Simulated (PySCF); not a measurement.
Members of one family of related compounds. Computed with PySCF, TDDFT wB97X-D/def2-SVPD, vertical, gas phase, core orbitals frozen in the response. Geometries: GFN2-xTB; one conformer of each isolated species. Triplets are in the Tamm–Dancoff approximation.

Question: Rank by computed HOMO–LUMO gap, highest first.
A. `FC1(F)C=C(O1)O[SiH3]`
B. `C=C(O[SiH2]O)OC(F)F`
C. `C=C(O[SiH3])O[SiH](F)F`
D. `C=C1O[SiH2]C(F)(F)O1`
E. `C[C@@H](O[SiH3])OC(F)F`
F. `C=C(O[SiH3])OCF`

Answer: E (12.47 eV), B (10.85 eV), C (10.40 eV), F (10.25 eV), A (10.12 eV), D (9.80 eV).

| SMILES | gap (eV) | S1 (eV) | α (au) | first f ≥ 0.01 (nm) | T1 (eV) | HOMO (eV) | S1 mainly |
| --- | --- | --- | --- | --- | --- | --- | --- |
| C[C@@H](O[SiH3])OC(F)F | 12.47 | 7.76 | 71.5 | 152 | 7.44 | -10.71 | H→L (81%) |
| C=C(O[SiH2]O)OC(F)F | 10.85 | 6.94 | 74.6 | 179 | 4.62 | -9.10 | H→L (72%) |
| C=C(O[SiH3])O[SiH](F)F | 10.40 | 6.26 | 78.4 | 177 | 4.63 | -8.93 | H→L (89%) |
| C=C(O[SiH3])OCF | 10.25 | 6.16 | 71.7 | 201 | 4.58 | -8.61 | H→L (88%) |
| FC1(F)C=C(O[SiH3])O1 | 10.12 | 6.26 | 67.5 | 196 | 4.27 | -8.88 | H→L (87%) |
| C=C1O[SiH2]C(F)(F)O1 | 9.80 | 5.90 | 67.8 | 185 | 4.61 | -8.83 | H→L (94%) |

H and L stand for HOMO and LUMO.

- `C[C@@H](O[SiH3])OC(F)F`: Löwdin shares by element: HOMO oxygen 40% or more, silicon 12%, hydrogen 11% or more, carbon 10% or more (atoms not listed hold the other 28%); LUMO silicon 39%, hydrogen 32% or more (atoms not listed hold the other 29%).
- `C=C(O[SiH2]O)OC(F)F`: Löwdin shares by element: HOMO carbon 63% or more, oxygen 24% or more; LUMO silicon 22%, carbon 20% or more, oxygen 15% or more (atoms not listed hold the other 43%).
- `C=C(O[SiH3])O[SiH](F)F`: Löwdin shares by element: HOMO carbon 65%, oxygen 24%; LUMO silicon 39% or more, hydrogen 33% or more (atoms not listed hold the other 28%).
- `C=C(O[SiH3])OCF`: Löwdin shares by element: HOMO carbon 63% or more, oxygen 25%; LUMO silicon 40%, hydrogen 34% or more (atoms not listed hold the other 26%).
- `FC1(F)C=C(O[SiH3])O1`: Löwdin shares by element: HOMO carbon 58% or more, oxygen 28%; LUMO silicon 43%, hydrogen 36% or more (atoms not listed hold the other 21%).
- `C=C1O[SiH2]C(F)(F)O1`: Löwdin shares by element: HOMO carbon 65% or more, oxygen 23%; LUMO silicon 44%, hydrogen 24% or more, oxygen 11% or more (atoms not listed hold the other 21%).

Without π bonds the low states are Rydberg-like; a valence basis with one diffuse set may place them up to an eV too high.

Timing: 6 timed runs behind this (TDDFT wB97X-D/def2-SVPD; inputs of 12 to 16 atoms) needed 73 s to 2.2 min of wall time each (median 98 s), on one thread of Arm Neoverse N1. The hosts were shared with other jobs, which can slow a run.
